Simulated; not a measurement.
All-electron atom: Es4+ in [Rn] 5f9.

Calculated with a radial shooting solver on a logarithmic mesh with Libxc functionals: scalar-relativistic Kohn-Sham, exchange-only LDA, spin-unpolarised, spherical densities, finite nucleus; Fermi nuclear charge, rms radius 5.85 fm (estimated from 0.836 A^(1/3) + 0.57 fm).

Energy parts (eV):
part                   energy
total              -918780.16
kinetic            1116384.35
electron-nucleus  -2355289.75
Hartree             334048.59
exchange            -13923.35

Orbitals (lengths in bohr, moments of r in powers of bohr; <r^-3> diverges for s and p1/2; r(max) is where P^2 peaks; r(90%) holds 90 % of the orbital's charge):
| orbital | occ. | eigenvalue (eV) | <r^-3> | r(max) | r(90%) |
|---|---|---|---|---|---|
| 1s | 2 | -138931.9 | - | 0.007072 | 0.0228 |
| 2s | 2 | -26775.73 | - | 0.04300 | 0.0803 |
| 2p | 6 | -21644.25 | 65270 | 0.03757 | 0.0799 |
| 3s | 2 | -6950.066 | - | 0.1224 | 0.195 |
| 3p | 6 | -5549.361 | 16300 | 0.1270 | 0.207 |
| 3d | 10 | -4465.553 | 1685 | 0.1042 | 0.195 |
| 4s | 2 | -1876.762 | - | 0.2714 | 0.406 |
| 4p | 6 | -1420.456 | 4456 | 0.2937 | 0.446 |
| 4d | 10 | -1008.034 | 425.9 | 0.2962 | 0.472 |
| 4f | 14 | -587.9952 | 98.01 | 0.2533 | 0.476 |
| 5s | 2 | -465.3654 | - | 0.5527 | 0.813 |
| 5p | 6 | -318.7102 | 1152 | 0.6182 | 0.928 |
| 5d | 10 | -177.6709 | 92.59 | 0.6896 | 1.09 |
| 5f | 9 | -48.7129 | 11.81 | 0.8355 | 1.65 |
| 6s | 2 | -101.1387 | - | 1.150 | 1.76 |
| 6p | 6 | -65.2162 | 195.3 | 1.381 | 2.19 |
| 6d | 0 | -33.9803 | 9.642 | 1.859 | 3.11 |
| 7s | 0 | -32.8466 | - | 2.572 | 3.86 |

The highest occupied level is 5f at -48.713 eV. The density falls to 0.001 e/bohr^3 at r = 3.20 bohr. Summed over all electrons, <r^2> = 45.17 bohr^2, which gives a Langevin (diamagnetic) susceptibility term of -35.8 x 10^-6 cm^3/mol.

Cost: the calculation behind this took 0.19 s on one thread (processor not recorded).
